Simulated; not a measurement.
Gas-phase electronic energies from the program, PBE0-D4/def2-TZVP geometries. CBS: MP2 limit from def2 TZ/QZ plus the TZ coupled-cluster correction, frozen cores. This one scheme is used for every species. DFT in def2-TZVPP. B3LYP here is the variant with VWN-RPA as its local correlation; programs differ in this. For Ga, Ge outer-core shells are correlated without core-valence functions, which leaves a few kJ/mol of doubt a bond. Scalar relativity is left out up to krypton. Each species was taken in one conformer, which may not be the lowest.

Consider the formal exchange of groups at a Ge–S bond: `[CH3][GeH]([SiH3])[SH]` + `[CH3][GaH][SiH3]` → `[CH3][Ga]([SiH3])[GeH]([CH3])[SiH3]` + H₂S.

`[CH3][GeH]([SiH3])[SH]`:

```xyz
12

C     0.807   -1.699    0.474
Ge    0.624    0.208    0.101
Si   -1.627    0.985    0.198
S     1.342    0.444   -2.008
H     0.184   -2.276   -0.210
H     0.497   -1.909    1.499
H     1.847   -2.002    0.351
H     1.544    1.026    1.034
H    -2.147    0.964    1.593
H    -2.484    0.115   -0.650
H    -1.691    2.379   -0.315
H     1.103    1.764   -2.068
```

`[CH3][GaH][SiH3]`:

Cartesian coordinates in Å:
```
C -1.809 -0.562 -0.186
Ga 0.003 -0.642 0.587
Si 1.732 0.883 -0.148
H -1.890 0.141 -1.015
H -2.518 -0.266 0.592
H -2.113 -1.554 -0.531
H 0.290 -1.719 1.703
H 1.298 2.295 0.066
H 3.038 0.703 0.544
H 1.971 0.723 -1.612
```

`[CH3][Ga]([SiH3])[GeH]([CH3])[SiH3]`:

Cartesian coordinates in Å:
```
C 2.403 0.444 -1.183
Ga 1.197 0.121 0.348
Si 1.973 -0.790 2.454
Ge -1.199 0.565 0.081
C -1.645 1.686 -1.478
Si -2.327 -1.530 -0.107
H 2.199 1.414 -1.641
H 3.457 0.389 -0.908
H 2.208 -0.319 -1.945
H 3.336 -1.391 2.387
H 1.039 -1.833 2.965
H 2.016 0.299 3.474
H -1.772 1.242 1.351
H -2.725 1.816 -1.557
H -1.280 1.217 -2.392
H -1.181 2.668 -1.381
H -2.092 -2.360 1.105
H -1.810 -2.283 -1.285
H -3.796 -1.359 -0.286
```

H₂S:

```xyz
3

S    -0.032    0.437    0.438
H     0.940    0.016   -0.385
H    -0.907   -0.453   -0.053
```

| level | ΔE (kJ/mol) |
| --- | --- |
| B3LYP-D4 | 1.0 |
| ωB97X-V | 8.8 |
| ωB97M-V | 6.2 |
| r2SCAN | 6.0 |
| B3LYP | 7.0 |
| HF/def2-TZVPP | 22.1 |
| CCSD/def2-TZVPP | 0.7 |
| HF/def2-QZVPP | 23.5 |

Problem. What does CCSD(T)/CBS give? (An estimate is asked.)

Solution. The program gave: -0.5 kJ/mol. The listed levels differ from it by 1.5, 9.3, 6.7, 6.5, 7.5, 22.6, 1.2, 24.0 kJ/mol.

Largest T1 diagnostic among the species: 0.012.

The D4 term adds −6.1 kJ/mol with B3LYP and −4.3 kJ/mol with PBE0; it sums over pairs of atoms, weighted by their polarisabilities, and B3LYP, whose exchange is more repulsive, gets the larger term. In def2-TZVPP, CCSD(T) changes the Hartree–Fock value by −23.3 kJ/mol (the triples alone add −1.9 kJ/mol) and MP2 changes it by −22.0 kJ/mol. From PBE to PBE0 (25 % exact exchange), in def2-TZVPP and without D4, ΔE moves by +3.1 kJ/mol.

CCSD(T)/CBS has its own doubt, a few kJ/mol and more with outer-core shells, so smaller differences from it don't rank the levels.

Wall-clock times of runs on species here (3 to 19 atoms): PBE0-D4/def2-TZVPP single point (4 runs), 0.25 to 4.9 s each on 2 to 4 threads, plus one NVIDIA H100 GPU for one of the runs; B3LYP-D4/def2-TZVPP single point (4 runs), 0.25 to 7 s each on 2 to 4 threads, plus one NVIDIA H100 GPU for one of the runs; CCSD(T)/def2-QZVPP single point, 8 s on 2 threads; wB97M-V/def2-TZVPP single point (4 runs), 0.7 to 16 s each on 2 to 4 threads, plus one NVIDIA H100 GPU for one of the runs; PBE0-D4/def2-TZVP relaxation (4 runs), 0.6 s to 1.8 min each on 2 to 4 threads, plus one NVIDIA H100 GPU for one of the runs; PBE0-D4/def2-TZVP vibrational analysis (2 runs), 2.9 s to 2.5 min each on 2 threads. They ran on AMD EPYC 7R13 or AMD EPYC 7R43 (where recorded). Some hosts and some GPUs were shared with other jobs. The program was a development build.
